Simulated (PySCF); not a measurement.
Ga2(mu-NH2)2(Cl)4 (Cl4Ga2H4N2), SMILES [Cl][Ga]([NH2])[Cl].[Cl][Ga]([Cl])[NH2] (of the two monomers; the molecule is their bridged dimer), neutral, multiplicity 1. Atoms are numbered in the order given.

```xyz
12

Ga     0.0000     0.0000     1.4487
Ga     0.0000     0.0000    -1.4487
N      1.3794     0.0000     0.0000
H      1.9841     0.8248     0.0000
H      1.9841    -0.8248     0.0000
Cl     0.0000    -1.8908     2.5003
Cl     0.0000     1.8908     2.5003
N     -1.3794     0.0000     0.0000
H     -1.9841     0.8248     0.0000
H     -1.9841    -0.8248     0.0000
Cl     0.0000    -1.8908    -2.5003
Cl     0.0000     1.8908    -2.5003
```
Charge 0, spin multiplicity 1.

Geometry optimised at B3LYP-D3(BJ)/def2-SVP. The isomer is the one that the SMILES or the coordinates give; other isomers of the formula were not compared. Other conformers were not sampled.

These are PySCF with TDA-PBE/def2-SVPD values and carry that method's errors.

Vertical excitations.  State labels are in the subgroup D2h.

```tsv
state	symmetry	energy (eV)	λ (nm)	f	main pairs
S1	B2g	5.49	226	0.000	HOMO→LUMO 100 %
S2	B3g	5.55	223	0.000	HOMO−1→LUMO 99 %
S3	B2u	5.62	221	0.026	HOMO−2→LUMO 98 %
S4	B1g	5.68	218	0.000	HOMO−4→LUMO 99 %
S5	Au	5.69	218	0.000	HOMO−5→LUMO 99 %
S6	B1u	5.71	217	0.128	HOMO−3→LUMO 97 %
T1	B2g	5.35	232	0	HOMO→LUMO 100 %
T2	B3g	5.40	230	0	HOMO−1→LUMO 99 %
```
Triplets are in the Tamm–Dancoff approximation.
